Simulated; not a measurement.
Input (B2PLYP/def2-TZVPD):

Input:
```yaml
crystal:
  periodic: [false, false, false]
  atoms:
    - {symbol: C, position_ang: [2.81044064, -0.04028169, -0.58846443]}
    - {symbol: C, position_ang: [1.38271551, -0.21401153, -0.19913086]}
    - {symbol: C, position_ang: [0.61583252, 0.77702727, 0.38009581]}
    - {symbol: C, position_ang: [-0.71027985, 0.68571787, 0.77044993]}
    - {symbol: C, position_ang: [-1.58030579, -0.51812245, 0.60813710]}
    - {symbol: C, position_ang: [-2.41089395, -0.47552178, -0.68545795]}
    - {symbol: H, position_ang: [3.45878877, -0.75273607, -0.06588263]}
    - {symbol: H, position_ang: [2.96013795, -0.22028863, -1.65896877]}
    - {symbol: H, position_ang: [3.16733743, 0.96604494, -0.36346811]}
    - {symbol: H, position_ang: [0.93900328, -1.18510626, -0.38983785]}
    - {symbol: H, position_ang: [1.10432379, 1.73480016, 0.54447088]}
    - {symbol: H, position_ang: [-1.17707403, 1.57447206, 1.18025777]}
    - {symbol: H, position_ang: [-2.26118989, -0.58977626, 1.46151954]}
    - {symbol: H, position_ang: [-0.97790509, -1.42931804, 0.61664843]}
    - {symbol: H, position_ang: [-3.04837966, 0.41028917, -0.71095505]}
    - {symbol: H, position_ang: [-1.75871954, -0.44094769, -1.55944916]}
    - {symbol: H, position_ang: [-3.05137756, -1.35627961, -0.76811278]}
basis:
  gaussian:
    orbitals: def2-TZVPD
hamiltonian:
  xc: {name: B2PLYP}
magnetization: {spin_polarized: true, initial_magnetization: 1}
correlation: {electrons: outside_noble_gas}
```

Output:

```
Functional definition: B2PLYP
integrals: 1.11 GiB planned
2238 factors; integrals over basis functions are off by at most 8.8e-4 eV
0.47 GiB of the device are held for the grids
1.79 GiB of device memory are held for the factors and their scratch space
mean field: 3.36 GiB planned
mean field evaluation 1: about -6379.0411 eV, gradient 4.1e1 eV
mean field evaluation 2: about -6379.0663 eV, gradient 4.1e1 eV
mean field evaluation 4: about -6387.3958 eV, gradient 2.7e0 eV
mean field evaluation 8: about -6387.4809 eV, gradient 3.4e-1 eV
mean field evaluation 16: about -6387.4836 eV, gradient 9.7e-4 eV
mean field -6387.48359560 eV, -234.7356925465 hartree, gradient 1.8e-6 eV, S^2 0.823423; 0 other end points of the search recorded, 0 dependent functions left out
6 core orbitals not correlated
reference -6387.48381997 eV, -234.7357007919 hartree; 18, 17 occupied and 297, 298 virtual orbitals, 2238 factors
second order -31.94754158 eV of doubles, -0.00000000 eV of singles
Total energy: -6396.10965620 eV, -235.0526944264 hartree
```

It need not be the lowest isomer of its formula.
